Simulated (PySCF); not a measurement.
Steps of a relaxation of [Tl(OCH3)2]−

[Tl(OCH3)2]− (singlet; a saddle point, relaxed within its symmetry). PySCF 2.14.0, RKS B3LYP, Tl def2-SVP with ECP60, O def2-SVP, C def2-SVP, H def2-SVP; non-relativistic Hamiltonian with scalar-relativistic core potentials where named; density fitting; no spin-orbit coupling. Origin of the start: template. Columns: position (Å) and force (eV/Å). Energies are counted from the last step; some of the 27 steps are shown. Forces carry noise of the integration grid, about 0.01 to 0.03 eV/Å.

Run from Python with OMP_NUM_THREADS=2. Where DIIS fails, smearing, a level shift and second-order steps follow.
It took 110 s on 2 threads of Arm Neoverse V1, on a shared host, from the converged density of the start.

```xyz
11
step 0  E = 1.046 eV
Tl    0.0000    0.0000   -0.2739     0.00    0.00   -1.92
O     1.9781    0.0000    0.6114     2.17    0.00    1.05
C     3.2651    0.0000    1.1873    -2.99    0.00   -1.06
H     4.0165    0.0000    0.3977     0.97    0.00   -0.31
H     3.3868    0.8900    1.8048     0.63    0.57    0.64
H     3.3868   -0.8900    1.8048     0.63   -0.57    0.64
O    -1.9781    0.0000    0.6114    -2.17    0.00    1.05
C    -3.2651    0.0000    1.1873     2.99    0.00   -1.06
H    -4.0165    0.0000    0.3977    -0.97    0.00   -0.31
H    -3.3868   -0.8900    1.8048    -0.63   -0.57    0.64
H    -3.3868    0.8900    1.8048    -0.63    0.57    0.64
```

```xyz
11
step 9  E = 0.245 eV
Tl    0.0000    0.0000   -1.1408     0.00    0.00   -0.01
O     1.7553    0.0000    0.2840     0.36    0.00    0.19
C     2.7128    0.0000    1.2402     0.03    0.00   -0.12
H     3.7769    0.0000    0.8305    -0.21    0.00    0.13
H     2.6962    0.8887    1.9425    -0.03   -0.07   -0.10
H     2.6962   -0.8887    1.9425    -0.03    0.07   -0.10
O    -1.7553    0.0000    0.2840    -0.36    0.00    0.19
C    -2.7128    0.0000    1.2402    -0.03    0.00   -0.12
H    -3.7769    0.0000    0.8305     0.21    0.00    0.13
H    -2.6962   -0.8887    1.9425     0.03    0.07   -0.10
H    -2.6962    0.8887    1.9425     0.03   -0.07   -0.10
```

```xyz
11
step 17  E = 0.064 eV
Tl    0.0000    0.0000   -1.3622     0.00    0.00    0.02
O     1.8544    0.0000   -0.0260     0.14    0.00    0.35
C     2.3058    0.0000    1.2597     0.05    0.00    0.00
H     3.4393    0.0000    1.3331    -0.19    0.00   -0.04
H     2.0031    0.8905    1.8918    -0.02   -0.13   -0.16
H     2.0031   -0.8905    1.8918    -0.02    0.13   -0.16
O    -1.8544    0.0000   -0.0260    -0.14    0.00    0.35
C    -2.3058    0.0000    1.2597    -0.05    0.00    0.00
H    -3.4393    0.0000    1.3331     0.19    0.00   -0.04
H    -2.0031   -0.8905    1.8918     0.02    0.13   -0.16
H    -2.0031    0.8905    1.8918     0.02   -0.13   -0.16
```

Task: Where does the relaxation end?

Result: It converges at step 26 in C2v:
```xyz
11
step 26  E = 0
Tl    0.0000    0.0000   -1.5142
O     1.7679    0.0000   -0.0781
C     1.8778    0.0000    1.2789
H     2.9505    0.0000    1.6286
H     1.4201    0.8861    1.7985
H     1.4201   -0.8861    1.7985
O    -1.7679    0.0000   -0.0781
C    -1.8778    0.0000    1.2789
H    -2.9505    0.0000    1.6286
H    -1.4201   -0.8861    1.7985
H    -1.4201    0.8861    1.7985
```

Task: How did the contacts change?

Result: 
```
      contact  start (Å)  end (Å)
Tl1–O2 (OCH3)      2.167    2.278
Tl1–O7 (OCH3)      2.167    2.278
```
